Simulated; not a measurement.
Input (B3LYP-D3(BJ)/def2-TZVP):

Input:
```yaml
crystal:
  periodic: [false, false, false]
  atoms:
    - {symbol: C, position_ang: [1.53788800, -0.00507245, 0.00900371]}
    - {symbol: C, position_ang: [0.06007826, 0.06220676, -0.07739376]}
    - {symbol: C, position_ang: [-0.99362372, 0.71357322, 0.32251957]}
    - {symbol: C, position_ang: [-1.10452683, -0.84476233, -0.24609088]}
    - {symbol: H, position_ang: [1.80518062, -0.92399338, 0.55106033]}
    - {symbol: H, position_ang: [2.00061200, -0.08763088, -0.98291102]}
    - {symbol: H, position_ang: [1.97797608, 0.85910783, 0.52264672]}
    - {symbol: H, position_ang: [-1.28372466, 1.35963751, 1.14481047]}
    - {symbol: H, position_ang: [-1.49893834, -0.76279241, -1.28383829]}
basis:
  gaussian:
    orbitals: def2-TZVP
hamiltonian:
  xc: b3lyp
  dispersion: d3bj
total_charge: -1
phonons: {temperatures: {t_min: 298.15, t_max: 298.15, t_step: 100}}
```

Output:

```
Functional definition: B3LYP
integrals: 0.05 GiB planned
940 factors; their error is unknown
mean field: 0.60 GiB planned
mean field evaluation 1: about -4220.7211 eV, gradient 4.6e1 eV
mean field evaluation 2: about -4191.9070 eV, gradient 8.9e1 eV
mean field evaluation 4: about -4226.2076 eV, gradient 6.7e0 eV
mean field evaluation 8: about -4226.3778 eV, gradient 1.5e-1 eV
mean field evaluation 16: about -4226.3653 eV, gradient 8.6e-3 eV
mean field -4226.36530620 eV, -155.3160602696 hartree, gradient 2.3e-5 eV, S^2 0.000000; 0 other end points of the search recorded, 0 dependent functions left out
the calculation of the forces begins
reference -4226.36554695 eV, -155.3160691169 hartree; 15, 15 occupied and 139, 139 virtual orbitals, 940 factors
these checks for a lower state are left out or cut short: stability, starts, cluster_reference, orbital_swaps, neighbouring_geometries, increment
integrals: 0.05 GiB planned
940 factors; their error is unknown
mean field: 0.60 GiB planned
mean field -4226.36521215 eV, -155.3160568132 hartree, gradient 1.6e-6 eV, S^2 0.000000; 0 other end points of the search recorded, 0 dependent functions left out
the calculation of the forces begins
reference -4226.36545295 eV, -155.3160656625 hartree; 15, 15 occupied and 139, 139 virtual orbitals, 940 factors
these checks for a lower state are left out or cut short: stability, starts, cluster_reference, orbital_swaps, neighbouring_geometries, increment
integrals: 0.05 GiB planned
940 factors; their error is unknown
mean field: 0.60 GiB planned
mean field evaluation 32: about -4226.3651 eV, gradient 2.9e-4 eV
mean field -4226.36512225 eV, -155.3160535096 hartree, gradient 1.6e-6 eV, S^2 0.000000; 0 other end points of the search recorded, 0 dependent functions left out
the calculation of the forces begins
reference -4226.36536294 eV, -155.3160623546 hartree; 15, 15 occupied and 139, 139 virtual orbitals, 940 factors
these checks for a lower state are left out or cut short: stability, starts, cluster_reference, orbital_swaps, neighbouring_geometries, increment
integrals: 0.05 GiB planned
940 factors; their error is unknown
mean field: 0.60 GiB planned
mean field -4226.36514794 eV, -155.3160544536 hartree, gradient 1.6e-6 eV, S^2 0.000000; 0 other end points of the search recorded, 0 dependent functions left out
the calculation of the forces begins
reference -4226.36538876 eV, -155.3160633037 hartree; 15, 15 occupied and 139, 139 virtual orbitals, 940 factors
these checks for a lower state are left out or cut short: stability, starts, cluster_reference, orbital_swaps, neighbouring_geometries, increment
integrals: 0.05 GiB planned
940 factors; their error is unknown
mean field: 0.60 GiB planned
mean field -4226.36514766 eV, -155.3160544432 hartree, gradient 1.6e-6 eV, S^2 0.000000; 0 other end points of the search recorded, 0 dependent functions left out
the calculation of the forces begins
reference -4226.36538833 eV, -155.3160632876 hartree; 15, 15 occupied and 139, 139 virtual orbitals, 940 factors
these checks for a lower state are left out or cut short: stability, starts, cluster_reference, orbital_swaps, neighbouring_geometries, increment
integrals: 0.05 GiB planned
940 factors; their error is unknown
mean field: 0.60 GiB planned
mean field -4226.36515493 eV, -155.3160547105 hartree, gradient 1.6e-6 eV, S^2 0.000000; 0 other end points of the search recorded, 0 dependent functions left out
the calculation of the forces begins
reference -4226.36539565 eV, -155.3160635568 hartree; 15, 15 occupied and 139, 139 virtual orbitals, 940 factors
these checks for a lower state are left out or cut short: stability, starts, cluster_reference, orbital_swaps, neighbouring_geometries, increment
integrals: 0.05 GiB planned
[...]
these checks for a lower state are left out or cut short: stability, starts, cluster_reference, orbital_swaps, neighbouring_geometries, increment
integrals: 0.05 GiB planned
940 factors; their error is unknown
mean field: 0.60 GiB planned
mean field -4226.36527751 eV, -155.3160592154 hartree, gradient 1.6e-6 eV, S^2 0.000000; 0 other end points of the search recorded, 0 dependent functions left out
the calculation of the forces begins
reference -4226.36551829 eV, -155.3160680636 hartree; 15, 15 occupied and 139, 139 virtual orbitals, 940 factors
these checks for a lower state are left out or cut short: stability, starts, cluster_reference, orbital_swaps, neighbouring_geometries, increment
integrals: 0.05 GiB planned
940 factors; their error is unknown
mean field: 0.60 GiB planned
mean field -4226.36527066 eV, -155.3160589634 hartree, gradient 1.6e-6 eV, S^2 0.000000; 0 other end points of the search recorded, 0 dependent functions left out
the calculation of the forces begins
reference -4226.36551137 eV, -155.3160678096 hartree; 15, 15 occupied and 139, 139 virtual orbitals, 940 factors
these checks for a lower state are left out or cut short: stability, starts, cluster_reference, orbital_swaps, neighbouring_geometries, increment
integrals: 0.05 GiB planned
940 factors; their error is unknown
mean field: 0.60 GiB planned
mean field evaluation 320: about -4226.3653 eV, gradient 8.4e-3 eV
mean field -4226.36527440 eV, -155.3160591010 hartree, gradient 1.6e-6 eV, S^2 0.000000; 0 other end points of the search recorded, 0 dependent functions left out
the calculation of the forces begins
reference -4226.36551516 eV, -155.3160679485 hartree; 15, 15 occupied and 139, 139 virtual orbitals, 940 factors
these checks for a lower state are left out or cut short: stability, starts, cluster_reference, orbital_swaps, neighbouring_geometries, increment
integrals: 0.05 GiB planned
940 factors; their error is unknown
mean field: 0.60 GiB planned
mean field -4226.36530845 eV, -155.3160603522 hartree, gradient 1.6e-6 eV, S^2 0.000000; 0 other end points of the search recorded, 0 dependent functions left out
the calculation of the forces begins
reference -4226.36554919 eV, -155.3160691992 hartree; 15, 15 occupied and 139, 139 virtual orbitals, 940 factors
these checks for a lower state are left out or cut short: stability, starts, cluster_reference, orbital_swaps, neighbouring_geometries, increment
integrals: 0.05 GiB planned
940 factors; their error is unknown
mean field: 0.59 GiB planned
mean field -4226.36528465 eV, -155.3160594776 hartree, gradient 1.6e-6 eV, S^2 0.000000; 0 other end points of the search recorded, 0 dependent functions left out
the calculation of the forces begins
reference -4226.36552538 eV, -155.3160683243 hartree; 15, 15 occupied and 139, 139 virtual orbitals, 940 factors
these checks for a lower state are left out or cut short: stability, starts, cluster_reference, orbital_swaps, neighbouring_geometries, increment
integrals: 0.05 GiB planned
940 factors; their error is unknown
mean field: 0.60 GiB planned
mean field -4226.36524849 eV, -155.3160581486 hartree, gradient 1.6e-6 eV, S^2 0.000000; 0 other end points of the search recorded, 0 dependent functions left out
the calculation of the forces begins
reference -4226.36548925 eV, -155.3160669965 hartree; 15, 15 occupied and 139, 139 virtual orbitals, 940 factors
these checks for a lower state are left out or cut short: stability, starts, cluster_reference, orbital_swaps, neighbouring_geometries, increment
integrals: 0.05 GiB planned
940 factors; their error is unknown
mean field: 0.60 GiB planned
mean field -4226.36526444 eV, -155.3160587349 hartree, gradient 1.6e-6 eV, S^2 0.000000; 0 other end points of the search recorded, 0 dependent functions left out
the calculation of the forces begins
reference -4226.36550513 eV, -155.3160675801 hartree; 15, 15 occupied and 139, 139 virtual orbitals, 940 factors
these checks for a lower state are left out or cut short: stability, starts, cluster_reference, orbital_swaps, neighbouring_geometries, increment
integrals: 0.05 GiB planned
940 factors; their error is unknown
mean field: 0.60 GiB planned
mean field evaluation 352: about -4226.3778 eV, gradient 3.2e-4 eV
mean field -4226.36523153 eV, -155.3160575253 hartree, gradient 1.6e-6 eV, S^2 0.000000; 0 other end points of the search recorded, 0 dependent functions left out
the calculation of the forces begins
reference -4226.36547233 eV, -155.3160663746 hartree; 15, 15 occupied and 139, 139 virtual orbitals, 940 factors
these checks for a lower state are left out or cut short: stability, starts, cluster_reference, orbital_swaps, neighbouring_geometries, increment
integrals: 0.05 GiB planned
940 factors; their error is unknown
mean field: 0.60 GiB planned
mean field -4226.36526791 eV, -155.3160588623 hartree, gradient 1.6e-6 eV, S^2 0.000000; 0 other end points of the search recorded, 0 dependent functions left out
the calculation of the forces begins
reference -4226.36550864 eV, -155.3160677089 hartree; 15, 15 occupied and 139, 139 virtual orbitals, 940 factors
these checks for a lower state are left out or cut short: stability, starts, cluster_reference, orbital_swaps, neighbouring_geometries, increment
integrals: 0.05 GiB planned
940 factors; their error is unknown
mean field: 0.60 GiB planned
mean field -4226.36530224 eV, -155.3160601240 hartree, gradient 1.6e-6 eV, S^2 0.000000; 0 other end points of the search recorded, 0 dependent functions left out
the calculation of the forces begins
reference -4226.36554300 eV, -155.3160689717 hartree; 15, 15 occupied and 139, 139 virtual orbitals, 940 factors
these checks for a lower state are left out or cut short: stability, starts, cluster_reference, orbital_swaps, neighbouring_geometries, increment
integrals: 0.05 GiB planned
940 factors; their error is unknown
mean field: 0.60 GiB planned
mean field -4226.36528133 eV, -155.3160593558 hartree, gradient 1.6e-6 eV, S^2 0.000000; 0 other end points of the search recorded, 0 dependent functions left out
the calculation of the forces begins
reference -4226.36552206 eV, -155.3160682021 hartree; 15, 15 occupied and 139, 139 virtual orbitals, 940 factors
these checks for a lower state are left out or cut short: stability, starts, cluster_reference, orbital_swaps, neighbouring_geometries, increment
integrals: 0.05 GiB planned
940 factors; their error is unknown
mean field: 0.60 GiB planned
mean field evaluation 384: about -4226.3653 eV, gradient 1.1e-6 eV
mean field -4226.36530373 eV, -155.3160601788 hartree, gradient 1.6e-6 eV, S^2 0.000000; 0 other end points of the search recorded, 0 dependent functions left out
the calculation of the forces begins
reference -4226.36554450 eV, -155.3160690268 hartree; 15, 15 occupied and 139, 139 virtual orbitals, 940 factors
these checks for a lower state are left out or cut short: stability, starts, cluster_reference, orbital_swaps, neighbouring_geometries, increment
integrals: 0.05 GiB planned
940 factors; their error is unknown
mean field: 0.60 GiB planned
mean field -4226.36522673 eV, -155.3160573492 hartree, gradient 1.6e-6 eV, S^2 0.000000; 0 other end points of the search recorded, 0 dependent functions left out
the calculation of the forces begins
reference -4226.36546745 eV, -155.3160661952 hartree; 15, 15 occupied and 139, 139 virtual orbitals, 940 factors
these checks for a lower state are left out or cut short: stability, starts, cluster_reference, orbital_swaps, neighbouring_geometries, increment
integrals: 0.05 GiB planned
940 factors; their error is unknown
mean field: 0.60 GiB planned
mean field -4226.36524856 eV, -155.3160581515 hartree, gradient 1.6e-6 eV, S^2 0.000000; 0 other end points of the search recorded, 0 dependent functions left out
the calculation of the forces begins
reference -4226.36548934 eV, -155.3160670000 hartree; 15, 15 occupied and 139, 139 virtual orbitals, 940 factors
Total energy: -4226.62197738 eV, -155.3254927615 hartree
Atom 0 at     1.537888    -0.005072     0.009004 Å, force     0.000389     0.000357     0.000341 eV/Å
Atom 1 at     0.060078     0.062207    -0.077394 Å, force    -0.001080    -0.000616    -0.000534 eV/Å
Atom 2 at    -0.993624     0.713573     0.322520 Å, force     0.000478     0.000342    -0.000685 eV/Å
Atom 3 at    -1.104527    -0.844762    -0.246091 Å, force    -0.000161     0.000313    -0.000465 eV/Å
Atom 4 at     1.805181    -0.923993     0.551060 Å, force     0.000002    -0.000039     0.000137 eV/Å
Atom 5 at     2.000612    -0.087631    -0.982911 Å, force    -0.000018    -0.000014    -0.000028 eV/Å
Atom 6 at     1.977976     0.859108     0.522647 Å, force    -0.000231     0.000047    -0.000018 eV/Å
Atom 7 at    -1.283725     1.359638     1.144810 Å, force     0.000302    -0.000145     0.000696 eV/Å
Atom 8 at    -1.498938    -0.762792    -1.283838 Å, force     0.000320    -0.000247     0.000556 eV/Å
Dipole moment:     0.992634     0.581649     0.033491 e Å
Vibrations: 176.69 202.66 269.15 355.49 533.81 791.09 845.66 958.62 1014.14 1072.79 1119.98 1224.15 1364.77 1456.94 1477.67 1761.38 2721.22 2946.96 2990.77 3009.56 3106.23 cm⁻¹, zero-point energy 1.822552 eV
```
